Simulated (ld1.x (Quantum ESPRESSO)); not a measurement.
Au (Z = 79): excitation energies, all-electron against ultrasoft

| Item | Value |
| --- | --- |
| Element | gold (Au) |
| Generator | ld1.x (Quantum ESPRESSO) 7.5 |
| Type | ultrasoft |
| Functional | PBE |
| Relativity | fully relativistic |
| Frozen core | [Kr] 4d10 |
| Valence charge | 33 |
| Reference configuration | 4f14 5s2 5p6 5d10 6s0.5 6p0.5 |
| Partial waves | 5s (bound): rcut 1.20, rcutus 1.30 bohr; 6s (bound): rcut 1.20, rcutus 1.30 bohr; 5p (bound): rcut 1.40, rcutus 1.65 bohr; 6p (bound): rcut 1.40, rcutus 1.65 bohr; 5d (bound): rcut 1.35, rcutus 1.75 bohr; 5d channel at 0.45 Ry: rcut 1.35, rcutus 1.75 bohr; 4f (bound): rcut 0.60, rcutus 0.75 bohr; 4f channel at -3.1 Ry: rcut 0.60, rcutus 0.75 bohr |
| Local potential | all-electron potential smoothed inside 1.05 bohr (lloc = -1) |
| Core correction | Bessel-smoothed model core, default radius (core density twice the valence density) |
| Augmentation charge | built from norm-conserving waves at rcut, not smoothed further |

Open shells are filled in proportion to 2j + 1 (rel_dist='average').

Energies are relative to the spin-unpolarised reference configuration 4f14 5s2 5p6 5d10 6s0.5 6p0.5; without spin polarisation the order of configurations can differ from experiment.

Its overlap operator is not positive definite in a basis up to 400 Ry (lowest eigenvalue p1/2 -0.20, p3/2 -0.13), so the file is unfit for use: the generalised eigenproblem breaks down once the basis is large enough, and its test numbers describe a broken file.

```tsv
valence configuration	charge	ΔE all-electron (eV)	error AE − PS (meV)
4f14 5s2 5p6 5d10 6s1 6p0	0	-2.531	-765
4f14 5s2 5p6 5d10 6s0 6p0	+1	6.896	+1277
4f14 5s2 5p6 5d9 6s0 6p0	+2	28.124	+1278
4f14 5s2 5p6 5d7 6s0 6p0	+4	109.695	+1290
4f14 5s2 5p6 5d9 6s1 6p0	+1	9.623	-1547
4f14 5s2 5p6 5d8 6s0 6p0	+3	62.002	+1283
4f14 5s2 5p6 5d9 6s2 6p0	0	-0.819	-3488
```

Levels in the configuration 4f14 5s2 5p6 5d10 6s0 6p0:

```
   level  all-electron (eV)  pseudo (eV)
4f j=5/2            -91.467      -91.868
4f j=7/2            -87.656      -88.047
5s j=1/2           -116.604     -116.653
5p j=1/2            -80.342      -80.373
5p j=3/2            -63.903      -63.918
5d j=3/2            -16.298      -16.298
5d j=5/2            -14.731      -14.730
```

These tests converged, but a pseudo level misses the all-electron one widely, so the file describes the atom poorly there or has found another state: 4f14 5s2 5p6 5d10 6s1 6p0: 6s by 1.6 eV; 4f14 5s2 5p6 5d10 6s0 6p0: empty 6s by 2.5 eV; 4f14 5s2 5p6 5d9 6s0 6p0: empty 6s by 3.3 eV; 4f14 5s2 5p6 5d7 6s0 6p0: empty 6p by 5.7 eV (a node warning on the way); 4f14 5s2 5p6 5d9 6s1 6p0: 6s by 2.4 eV; 4f14 5s2 5p6 5d8 6s0 6p0: empty 6s by 4.0 eV; 4f14 5s2 5p6 5d9 6s2 6p0: 6s by 1.5 eV.

A Bessel basis up to 400 Ry misses an occupied level by 2.77 Ry, so cutoffs and ghosts were not judged.  The potential misses its own reference levels by up to 1.7 eV, so it is not fit for use.

The run behind this took 4.5 s (wall time) on one thread (processor not recorded).
